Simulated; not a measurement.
A set of 12 reactions (group exchange), with CCSD(T)/CBS values in kJ/mol:

```
                                                              reaction     ΔE
                `C[BH][AlH][OH]` + `NCS` → `CC(N)S` + `[BH2][AlH][OH]`   31.7
            `[CH3][GaH][Cl]` + `C=COCC` → `[CH3][GaH2]` + `C=C(Cl)OCC`  204.9
                   `BO[SiH](C)F` + `B1C=C1` → `BB1C=C1` + `C[SiH](O)F`  128.3
                     `N#CBCl` + `N[SiH2]CCF` → `N[SiH2]CBCl` + `N#CCF`    8.8
             `C/C(F)=C(/C)F` + `C1=CCCC1` → `CC1CC=CC1` + `C/C(F)=C\F`   19.2
 `[OH][SnH]([F])[F]` + `C=C(O)NC` → `[OH][Sn]([OH])([F])[F]` + `C=CNC`  -55.2
              `CC[Te]B(O)O` + `BN[SiH3]` → `CCBN[SiH3]` + `OB(O)[TeH]`  -20.2
                              `CCBO` + `[GaH3]` → `O[BH][GaH2]` + `CC`   17.4
                           `N=CC[SiH3]` + `C=C` → `C=CC=N` + `C[SiH3]`  -13.9
       `CC(O)(F)[SeH]` + `C=C[SiH2]O` → `O[SiH2]/C=C/[SeH]` + `CC(O)F`  -12.5
`C[Si](C)(O)[SiH3]` + `O=C1OCCO1` → `CC1COC(=O)O1` + `C[SiH](O)[SiH3]`   28.2
           `C[Si](C)(O)[SiH3]` + `CSCN` → `C[Si](N)(O)[SiH3]` + `CCSC`  -87.9
```

Gas-phase electronic energies from the program, PBE0-D4/def2-TZVP geometries. CBS: MP2 limit from def2 TZ/QZ plus the TZ coupled-cluster correction, frozen cores. This one scheme is used for every species. Double bonds are as drawn, so ΔE can hold a change between cis and trans. Functionals use def2-TZVPP. B3LYP here is the variant with VWN-RPA as its local correlation; programs differ in this. Elements past krypton have def2 core potentials. For Ga, Se, Sn, Te outer-core shells are correlated without core-valence functions, which leaves a few kJ/mol of doubt a bond. Scalar relativity is left out up to krypton. Each species was taken in one conformer, which may not be the lowest.

**Question.** Give the mean, mean absolute and largest difference (level minus CCSD(T)/CBS, kJ/mol) for: PBE-D4, ωB97X-V, ωB97M-V, PBE, PBE0, B3LYP, HF/def2-TZVPP, MP2/def2-TZVPP, SCS-MP2/def2-TZVPP, CCSD/def2-TZVPP, CCSD(T)/def2-TZVPP, MP2/def2-QZVPP, MP2/CBS(def2), CCSD/CBS(def2). (Estimate.)

**Answer.** The program gave:
```
             level  mean  mean absolute  largest
            PBE-D4  -0.2            8.3    -15.5
           ωB97X-V   1.0            3.7     14.8
           ωB97M-V   1.9            4.5     15.4
               PBE  -0.4            8.8    -16.2
              PBE0   0.3            7.1     17.7
             B3LYP   0.7            4.7    -10.6
     HF/def2-TZVPP   1.9            8.2     18.0
    MP2/def2-TZVPP   0.2            2.4     -5.2
SCS-MP2/def2-TZVPP   0.0            2.4      6.7
   CCSD/def2-TZVPP   0.1            2.3      6.8
CCSD(T)/def2-TZVPP   0.0            1.8      5.3
    MP2/def2-QZVPP   0.1            2.4      4.8
     MP2/CBS(def2)   0.1            2.4      6.0
    CCSD/CBS(def2)   0.1            1.4      3.8
```

The largest T1 diagnostic in the set is 0.015, for `[OH][Sn]([OH])([F])[F]` (customary mark 0.02).

CCSD(T)/CBS is a level of theory with its own doubt, and the functionals carry their triple-zeta basis error, so these figures describe this set and don't rank the functionals.

Wall times of runs on species here (4 to 16 atoms): PBE-D4/def2-TZVPP single point (47 runs), 0.65 to 11 s each on 2 to 4 threads, plus one NVIDIA H100 GPU for 6 of the runs; wB97X-V/def2-TZVPP single point (47 runs), 1.5 to 20 s each on 2 to 4 threads, plus one NVIDIA H100 GPU for 6 of the runs; wB97M-V/def2-TZVPP single point (47 runs), 2 to 25 s each on 2 to 4 threads, plus one NVIDIA H100 GPU for 6 of the runs; MP2/def2-QZVPP single point (42 runs), 3.2 to 54 s each on 2 to 4 threads, plus one NVIDIA H100 GPU for 6 of the runs; CCSD(T)/def2-TZVPP single point (47 runs), 2.7 s to 8.7 min each on 2 to 4 threads, plus one NVIDIA H100 GPU for 6 of the runs; CCSD(T)/def2-QZVPP single point (4 runs), 7 s to 4.8 min each on 2 threads, plus one NVIDIA H100 GPU for one of the runs. They ran on various AMD EPYC, Arm Neoverse and Intel Xeon processors (where recorded). Some hosts and some GPUs were shared, so the times are rough. The program was a development build.
